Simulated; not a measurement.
The numbers below are computed, except where a source is named.
Ionisation ladder of hafnium, from Hf XLV to Hf LXVI. Each ion is in the ground configuration listed by NIST, and IE = E(next ion) - E(this ion). Level of theory: Dirac Kohn-Sham, PBE, spin-unpolarised, spherical densities, point nucleus; open shells are shared between the two j in proportion to 2j + 1 (a radial shooting solver on a logarithmic mesh with Libxc functionals).

Hf XLV: configuration [Ar] 3d10; E (hartree) -13780.6832; IE, Delta-SCF (eV) 3766.0; -e(HOMO) (eV) 3680.2; HOMO 3d5/2; <r> HOMO (bohr) 0.185; IE, NIST (eV) 3741; kind theory; error (eV) +25.0
Hf XLVI: configuration [Ar] 3d9; E (hartree) -13642.2849; IE, Delta-SCF (eV) 3890.8; -e(HOMO) (eV) 3803.8; HOMO 3d5/2; <r> HOMO (bohr) 0.183; IE, NIST (eV) 3858; kind theory; error (eV) +32.8
Hf XLVII: configuration [Ar] 3d8; E (hartree) -13499.3013; IE, Delta-SCF (eV) 4017.0; -e(HOMO) (eV) 3928.8; HOMO 3d5/2; <r> HOMO (bohr) 0.182; IE, NIST (eV) 3984; kind theory; error (eV) +33.0
Hf XLVIII: configuration [Ar] 3d7; E (hartree) -13351.6779; IE, Delta-SCF (eV) 4144.8; -e(HOMO) (eV) 4055.3; HOMO 3d5/2; <r> HOMO (bohr) 0.180; IE, NIST (eV) 4118; kind theory; error (eV) +26.8
Hf XLIX: configuration [Ar] 3d6; E (hartree) -13199.3607; IE, Delta-SCF (eV) 4273.9; -e(HOMO) (eV) 4183.2; HOMO 3d5/2; <r> HOMO (bohr) 0.179; IE, NIST (eV) 4246; kind theory; error (eV) +27.9
Hf L: configuration [Ar] 3d5; E (hartree) -13042.2967; IE, Delta-SCF (eV) 4404.5; -e(HOMO) (eV) 4312.6; HOMO 3d5/2; <r> HOMO (bohr) 0.177; IE, NIST (eV) 4372; kind theory; error (eV) +32.5
Hf LI: configuration [Ar] 3d4; E (hartree) -12880.4336; IE, Delta-SCF (eV) 4536.5; -e(HOMO) (eV) 4443.4; HOMO 3d5/2; <r> HOMO (bohr) 0.176; IE, NIST (eV) 4573; kind theory; error (eV) -36.5
Hf LII: configuration [Ar] 3d3; E (hartree) -12713.7204; IE, Delta-SCF (eV) 4669.8; -e(HOMO) (eV) 4575.5; HOMO 3d5/2; <r> HOMO (bohr) 0.174; IE, NIST (eV) 4703; kind theory; error (eV) -33.2
Hf LIII: configuration [Ar] 3d2; E (hartree) -12542.1070; IE, Delta-SCF (eV) 4804.5; -e(HOMO) (eV) 4709.0; HOMO 3d5/2; <r> HOMO (bohr) 0.173; IE, NIST (eV) 4846; kind theory; error (eV) -41.5
Hf LIV: configuration [Ar] 3d1; E (hartree) -12365.5451; IE, Delta-SCF (eV) 4940.4; -e(HOMO) (eV) 4843.8; HOMO 3d5/2; <r> HOMO (bohr) 0.172; IE, NIST (eV) 4980; kind theory; error (eV) -39.6
Hf LV: configuration [Ar]; E (hartree) -12183.9880; IE, Delta-SCF (eV) 5464.5; -e(HOMO) (eV) 5300.6; HOMO 3p3/2; <r> HOMO (bohr) 0.194; IE, NIST (eV) 5350; kind theory; error (eV) +114.5
Hf LVI: configuration [Ne] 3s2 3p5; E (hartree) -11983.1726; IE, Delta-SCF (eV) 5586.4; -e(HOMO) (eV) 5421.1; HOMO 3p3/2; <r> HOMO (bohr) 0.193; IE, NIST (eV) 5468; kind theory; error (eV) +118.4
Hf LVII: configuration [Ne] 3s2 3p4; E (hartree) -11777.8747; IE, Delta-SCF (eV) 5708.9; -e(HOMO) (eV) 5542.0; HOMO 3p3/2; <r> HOMO (bohr) 0.192; IE, NIST (eV) 5595; kind theory; error (eV) +113.9
Hf LVIII: configuration [Ne] 3s2 3p3; E (hartree) -11568.0769; IE, Delta-SCF (eV) 5831.7; -e(HOMO) (eV) 5663.4; HOMO 3p3/2; <r> HOMO (bohr) 0.191; IE, NIST (eV) 5713; kind theory; error (eV) +118.7
Hf LIX: configuration [Ne] 3s2 3p2; E (hartree) -11353.7666; IE, Delta-SCF (eV) 5954.6; -e(HOMO) (eV) 5785.1; HOMO 3p3/2; <r> HOMO (bohr) 0.190; IE, NIST (eV) 6149; kind theory; error (eV) -194.4
Hf LX: configuration [Ne] 3s2 3p1; E (hartree) -11134.9382; IE, Delta-SCF (eV) 6077.5; -e(HOMO) (eV) 5906.7; HOMO 3p3/2; <r> HOMO (bohr) 0.189; IE, NIST (eV) 6284; kind theory; error (eV) -206.5
Hf LXI: configuration [Ne] 3s2; E (hartree) -10911.5959; IE, Delta-SCF (eV) 6571.1; -e(HOMO) (eV) 6512.0; HOMO 3s1/2; <r> HOMO (bohr) 0.189; IE, NIST (eV) 6545; kind theory; error (eV) +26.1
Hf LXII: configuration [Ne] 3s1; E (hartree) -10670.1140; IE, Delta-SCF (eV) 6689.5; -e(HOMO) (eV) 6630.1; HOMO 3s1/2; <r> HOMO (bohr) 0.188; IE, NIST (eV) 6674; kind theory; error (eV) +15.5
Hf LXIII: configuration [Ne]; E (hartree) -10424.2787; IE, Delta-SCF (eV) 15126.4; -e(HOMO) (eV) 14546.2; HOMO 2p3/2; <r> HOMO (bohr) 0.0723; IE, NIST (eV) 14678; kind theory; error (eV) +448.4
Hf LXIV: configuration [He] 2s2 2p5; E (hartree) -9868.3933; IE, Delta-SCF (eV) 15463.1; -e(HOMO) (eV) 14875.9; HOMO 2p3/2; <r> HOMO (bohr) 0.0718; IE, NIST (eV) 14999; kind theory; error (eV) +464.1
Hf LXV: configuration [He] 2s2 2p4; E (hartree) -9300.1355; IE, Delta-SCF (eV) 15801.6; -e(HOMO) (eV) 15207.6; HOMO 2p3/2; <r> HOMO (bohr) 0.0714; IE, NIST (eV) 15351; kind theory; error (eV) +450.6
Hf LXVI: configuration [He] 2s2 2p3; E (hartree) -8719.4373; IE, Delta-SCF (eV) 16141.5; -e(HOMO) (eV) 15540.9; HOMO 2p3/2; <r> HOMO (bohr) 0.0709; IE, NIST (eV) 15680; kind theory; error (eV) +461.5

Reference values: NIST Atomic Spectra Database (exp. = measured, semi-emp. = semi-empirical, theory = theoretical value adopted there). The ionisation energy per charge of the ion left behind rises most, in proportion, at Hf LXIII ([Ne]), from 107.90 to 240.10 eV. Spin polarisation and multiplet splitting are left out, so open shells lie too high by an amount that depends on their filling. Sharing an open shell by 2j + 1 raises it above the true ground level by a part of the spin-orbit splitting, which enters the differences from NIST.

Beside tabulated values, note that spin-unpolarised runs miss the spin-polarisation part of the exchange energy of open shells.

Time and hardware: 23 timed runs behind this took 0.03 to 0.09 s of wall time each (median 0.06 s), on one thread (processor not recorded).
